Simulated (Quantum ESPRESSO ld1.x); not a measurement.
Question: The mean radii <r> (bohr) of the occupied orbitals of an atom or ion are listed with their occupations. Calculated with ld1.x of Quantum ESPRESSO 7.5: Dirac Kohn-Sham, BP86, spin-unpolarised, spherical densities, point nucleus.

| orbital | occ. | <r> |
|---|---|---|
| 1s1/2 | 2 | 0.01196 |
| 2s1/2 | 2 | 0.04936 |
| 2p1/2 | 2 | 0.03948 |
| 2p3/2 | 4 | 0.05089 |
| 3s1/2 | 2 | 0.1292 |
| 3p1/2 | 2 | 0.1208 |
| 3p3/2 | 4 | 0.1412 |
| 3d3/2 | 4 | 0.1211 |
| 3d5/2 | 6 | 0.1270 |
| 4s1/2 | 2 | 0.2787 |
| 4p1/2 | 2 | 0.2759 |
| 4p3/2 | 4 | 0.3147 |
| 4d3/2 | 4 | 0.3084 |
| 4d5/2 | 6 | 0.3195 |
| 4f5/2 | 6 | 0.3022 |
| 4f7/2 | 8 | 0.3075 |
| 5s1/2 | 2 | 0.5663 |
| 5p1/2 | 2 | 0.5836 |
| 5p3/2 | 4 | 0.6646 |
| 5d3/2 | 4 | 0.7250 |
| 5d5/2 | 6 | 0.7523 |
| 6s1/2 | 2 | 1.224 |
| 6p1/2 | 2 | 1.344 |
| 6p3/2 | 4 | 1.567 |
| 5f5/2 | 4.28571 | 1.013 |
| 5f7/2 | 5.71429 | 1.039 |

Name the element and its charge. Open shells, if any, are shared by 2j + 1.

Answer: Z = 100, fermium, charge +4: Fm4+ in [Rn] 5f10. The 1s radius gives Z: for a bare nucleus <r> = (2 gamma + 1)/(2Z) with gamma = sqrt(1 - (Z/c)^2), 0.01184 bohr for Z = 100, and screening makes it slightly larger (0.01196 here). The occupations add up to 96, and the charge is Z minus that.

Timing: the calculation behind this took 1 s of wall time on one thread (processor not recorded).
